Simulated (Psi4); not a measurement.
C$_{3}$H$_{10}$O$_{3}$Sn, triplet, at the geometry of the source list (a higher spin typed on purpose: for a closed-shell molecule this is an excited state) (all electrons, no relativity). Base run: PBE/3-21G in Psi4.

The Psi4 input:
```
memory 2 GB

molecule {
0 3
  C    -1.06780000   -1.50970000   -0.60420000
  C    -1.05330000   -0.20420000    0.15260000
  C    -1.64180000    0.94380000   -0.63140000
  Sn    1.05710000    0.27300000    0.71610000
  O     2.25900000   -0.03880000   -0.85760000
  O     1.84290000   -0.86720000    2.13940000
  O     1.48370000    2.14480000    1.24820000
  H    -0.51280000   -1.42520000   -1.53370000
  H    -0.63560000   -2.31580000   -0.01500000
  H    -2.09830000   -1.77410000   -0.84040000
  H    -1.54900000   -0.30860000    1.12010000
  H    -2.69330000    0.73690000   -0.82900000
  H    -1.13410000    1.06360000   -1.58610000
  H    -1.57950000    1.87960000   -0.07820000
  H     3.17060000    0.20830000   -0.71270000
  H     2.45990000   -1.52100000    1.80480000
  H     1.69250000    2.71460000    0.50700000
}

set basis 3-21g
set reference uks
set scf_type pk

energy('pbe')
print_variables()
```

The base run was repeated with changes; each row names its change, and settings that it needs were set with it.

```tsv
change	ΔE vs base (eV)	<S^2>	SCF cycles	dipole (D)
base	0.00	2.003	19	2.36
charge = 0; multiplicity = 7	12.42	12.005	16	2.42
charge = 0; multiplicity = 5	6.07	6.004	56	1.89
charge = 0; multiplicity = 1	-4.15	0.000	11	2.23
charge = 1; multiplicity = 4	8.57	3.756	41	-
charge = 2; multiplicity = 3	18.41	2.006	34	-
charge = -1; multiplicity = 2	-2.71	0.751	12	-
charge = 1; multiplicity = 2	4.19	0.753	22	-
```

Open shells are given as the SCF converged; they aren't shown to be the lowest states, and a large step between rows can be another state.

All states are at the same geometry, so the differences are vertical. Another spin state of an ion may lie lower. Anions depend strongly on diffuse functions, and one that lies above the neutral species isn't bound at this level. A row whose <S^2> is well above S(S+1) is a mixture of spin states.
